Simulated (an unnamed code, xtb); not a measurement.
One start, two levels: Be2Cl4, start arrangement: three ligands on one centre, atom Be1.

```xyz
6

Be    -0.1290    -0.5167    -0.1277
Be     0.4643     0.7410     1.1961
Cl    -0.4364     0.4085    -1.8511
Cl    -1.8192    -1.3671     0.4556
Cl     1.2409    -1.9223    -0.3885
Cl     0.6794     2.6568     0.7155
```
Charge 0, spin multiplicity 1.

With GFN2-xTB as run in xtb 6.7.1 the first stationary point (minimum) lies 77.1 kcal/mol below the start; the atoms rearrange to a network that is three-dimensional, 7 bonds (1 Be with 3 neighbours, 1 Be with 4 neighbours, 1 Cl with 1 neighbour, 3 Cl with 2 neighbours); point group C3v.

What does PBE0-D3(BJ)/def2-TZVP, restricted in the unnamed code give from the same start?

A different structure: the first stationary point (minimum) lies 149.4 kcal/mol below the start; the atoms rearrange to a network that is planar, 6 bonds (2 Be with 3 neighbours, 2 Cl with 1 neighbour, 2 Cl with 2 neighbours); point group D2h.
Bonds (Å): Be1–Cl3 1.824, Be1–Cl4 1.996, Be1–Cl5 1.996, Be2–Cl4 1.996, Be2–Cl5 1.996, Be2–Cl6 1.824; angles (°): Cl3–Be1–Cl4 129.6, Cl3–Be1–Cl5 129.6, Cl4–Be1–Cl5 100.8, Cl4–Be2–Cl5 100.8, Cl4–Be2–Cl6 129.6, Cl5–Be2–Cl6 129.6, Be1–Cl4–Be2 79.2, Be1–Cl5–Be2 79.2.  Bonds are judged by distance (1.2 times the sum of covalent radii, 1.32 for bridging hydrogen, 1.5 where pieces are held stiffly; atoms across a flat four-ring of two O, N, S or halogen bridges, and doubly bridged s-block atoms, are not joined).
